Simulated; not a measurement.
Reactions of `C[O][Mg][O][SiH3]`.

Calculated with an electronic-structure code (gas phase, PBE0-D4/def2-TZVP geometries, no zero-point term in ΔE). CCSD(T)/CBS adds triple-zeta CCSD(T) − MP2 to the extrapolated MP2 energy (def2 sets, frozen cores). This one scheme is used for every species. DFT in def2-TZVPP. B3LYP here is the variant with VWN-RPA as its local correlation; programs differ in this. For Mg outer-core shells are correlated without core-valence functions, which leaves a few kJ/mol of doubt a bond. Each species was taken in one conformer, which may not be the lowest.

| reaction | CCSD(T)/CBS(def2) (kJ/mol) |
| --- | --- |
| `C[O][Mg][O][SiH3]` → `C[O][Mg][OH]` + `[SiH2]` | 361 |
| `C[O][Mg][O][SiH3]` + H₂S → `C[O][Mg][SH]` + `O[SiH3]` | ? |
| `C[O][Mg][O][SiH3]` + `O[SiH3]` → `[SiH3][O][Mg][O][SiH3]` + CH₃OH | -41 |
| `C[O][Mg][O][SiH3]` + `N=C(F)F` → `FC(F)=N[SiH3]` + `C[O][Mg][OH]` | 76 |
| `C[O][Mg][O][SiH3]` + `[NH2][Al]([NH2])[SH]` → `C[O][Mg][SH]` + `[NH2][Al]([NH2])[O][SiH3]` | -24 |

**Question.** Fill in the missing values. (Estimate.)

**Answer.** The calculation gave: `C[O][Mg][O][SiH3]` + H₂S → `C[O][Mg][SH]` + `O[SiH3]`: +25.9 kJ/mol.

Largest T1 diagnostic: 0.014, for `[SiH2]`.

Wall-clock times of runs on species here (3 to 12 atoms): PBE0-D4/def2-TZVPP single point (12 runs), 0.25 to 3.6 s each; PBE0-D4/def2-TZVP vibrational analysis (12 runs), 0.9 s to 2.8 min each. They ran on 2 to 4 threads of various AMD EPYC and Arm Neoverse processors (where recorded). Some hosts were shared with other jobs. The program was a development build.
